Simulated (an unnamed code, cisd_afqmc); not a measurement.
System: BO, charge 0, doublet. BO (SMILES [B]=O, doublet).
B3LYP-D3(BJ)/def2-TZVP minimum from the unnamed code:
```xyz
2

B      0.0000     0.0000    -0.7398
O      0.0000     0.0000     0.4623
```
Charge 0, spin multiplicity 2.

Atomisation energy term by term, kcal/mol (programs: unnamed code, cisd_afqmc). Open shells are spin-unrestricted; no spin-orbit coupling. Cores are frozen in correlated methods. Rows without X2C or -DK are non-relativistic. AFQMC/CISD: phaseless, guided by CISD from CCSD amplitudes; bars are statistical, one sigma. Outlying blocks are dropped, and bars are widened where a walk drifts. Over all cases where full CI ran beside it in this data, AFQMC minus full CI had a median of +0.1 mEh and passed +0.4 mEh in a tenth of the cases. CBS(X,Y): correlation extrapolated as X^-3, Hartree-Fock from the larger set (Q,5: extrapolated as (X+1)exp(-9√X)). A bracket is a step between two methods taken in the basis named. 'core' is core correlation in cc-pwCVTZ, 'X2C' scalar relativity in cc-pVTZ-DK, both at CCSD(T). Where a partner has so few electrons that a lower coupled-cluster level is exact, that level stands in. The UHF reference of BO ([B]=O, doublet) is spin-contaminated (<S^2> up to 0.05 over the pure value in the sets run).

```
term                                                basis  kcal/mol
-----------------------  --------------------------------  --------
Hartree-Fock                         CBS(cc-pVQZ,cc-pV5Z)    134.40
CCSD correlation                     CBS(cc-pVQZ,cc-pV5Z)     52.50
(T)                                  CBS(cc-pVQZ,cc-pV5Z)      6.93
CCSDT(Q) - CCSD(T)                                cc-pVQZ      0.47
CCSDTQ - CCSDT(Q)                                 cc-pVDZ     -0.19
core correlation                                cc-pwCVTZ      1.40
scalar relativity                         X2C, cc-pVTZ-DK     -0.22
minus zero-point energy  B3LYP-D3(BJ)/def2-TZVP, harmonic     -2.75
sum: D0                                                       192.5
```

The step beyond CCSD(T) by other levels: CCSDTQ in cc-pVDZ 0.77; AFQMC/CISD in cc-pVDZ 0.81 ± 0.33; CCSDT(Q) in cc-pVDZ 0.96; CCSDT(Q) in cc-pVTZ 0.54 kcal/mol.
